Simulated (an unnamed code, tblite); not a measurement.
Species of one formula, C$_{2}$H$_{6}$InN (singlet), each relaxed with PBE-D4/def2-SVP in the unnamed code.

In the def2 sets In takes a core potential; there is no spin–orbit coupling. The xTB rows come from tblite. Correlated methods freeze 7 core orbitals; core or outer-core shells of In are correlated, in sets that lack core-valence functions.

Other spin states weren't relaxed.

A: In(NCMe)H3 (C2H6InN)

B: In(CNMe)H3 (C2H6InN)

Task: Estimate which lies lowest at each level, and how far above it the others are (eV).

Result: 
```csv
level,A,B
GFN1-xTB,0.00,1.18
GFN2-xTB,0.00,0.91
HF/def2-SVP,0.00,0.84
HF/def2-TZVP,0.00,0.85
PBE-D4/def2-SVP,0.00,0.89
PBE-D4/def2-TZVP,0.00,0.91
r2SCAN-D4/def2-TZVP,0.00,0.93
PBE0-D4/def2-SVP,0.00,0.88
PBE0-D4/def2-TZVP,0.00,0.89
BHLYP-D4/def2-TZVP,0.00,0.88
ωB97M-V/def2-TZVP,0.00,0.88
B2PLYP/def2-TZVP,0.00,0.95
MP2/def2-SVP,0.00,1.07
MP2/def2-TZVP,0.00,1.02
CCSD/def2-SVP,0.00,0.96
CCSD(T)/def2-SVP,0.00,0.96
```
Point groups (tolerance 0.1 Å): A not assigned, B C3v.

The unnamed code was a development build.
